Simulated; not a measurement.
Computed with B3LYP-D3(BJ)/def2-SVP. Isolated molecules, 0 K electronic values unless said otherwise. One relaxed conformer stands for a flexible species; it need not be the lowest. B3LYP has the VWN-RPA correlation part, as in Gaussian.  In the def2 sets, heavy atoms carry core potentials.

Reference species: adamantane-like cage (HSn)3(methylSn)O6 (neutral, multiplicity 1).

```json
{
 "HOMO": "-7.70 eV",
 "HOMO–LUMO gap": "5.72 eV"
}
```

Changed species: adamantane-like cage (HSn)3(benzylSn)O6 (Y = benzyl; the reference has Y = methyl).

### Question
Predict the effect on the HOMO and HOMO–LUMO gap.

### Answer
the HOMO increases by 0.99 eV, to -6.71 eV; the HOMO–LUMO gap falls by 1.06 eV, to 4.66 eV.
